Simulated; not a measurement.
System: C4H10N, charge 0, multiplicity 2. It need not be the lowest isomer of its formula. 
Structure (B3LYP-D3(BJ)/def2-TZVP minimum search):
SMILES: CC[N]CC
```xyz
15

C      2.3759    -0.7073    -0.1009
C      1.2525     0.3134    -0.0015
N     -0.0423    -0.3065    -0.0222
C     -1.1214     0.6360     0.0704
C     -2.4801    -0.0473     0.0462
H      2.3276    -1.4102     0.7318
H      2.2924    -1.2778    -1.0268
H      3.3510    -0.2168    -0.0835
H      1.3233     1.0430    -0.8256
H      1.3583     0.9116     0.9189
H     -1.0089     1.2334     0.9906
H     -1.0439     1.3647    -0.7539
H     -2.5716    -0.7443     0.8802
H     -2.6069    -0.6119    -0.8784
H     -3.2863     0.6854     0.1175
```
Charge 0, spin multiplicity 2.

Property: atomisation energy (electronic, to ground-state atoms), in kcal/mol. Correlated levels leave the core frozen unless marked. UHF or UKS for open shells. Spin-orbit coupling is left out. No relativistic terms. The coupled-cluster limit lacks core correlation, which all-electron functionals hold. CBS(X,Y): correlation extrapolated as X^-3; Hartree-Fock from the larger set.

```tsv
level	program	atomisation energy (kcal/mol)
SVWN5/def2-TZVPD	unnamed code	1549.9
r2SCAN-D3(BJ)/def2-TZVPD	unnamed code + dftd3	1365.2
MP2/STO-3G	unnamed code	1369.6
MP2/6-31G*	unnamed code	1245.7
SCS-MP2/STO-3G	unnamed code	1380.6
```

Q: Predict the CCSD(T)/CBS(cc-pVTZ,cc-pVQZ) result.

A: 1358.1 kcal/mol
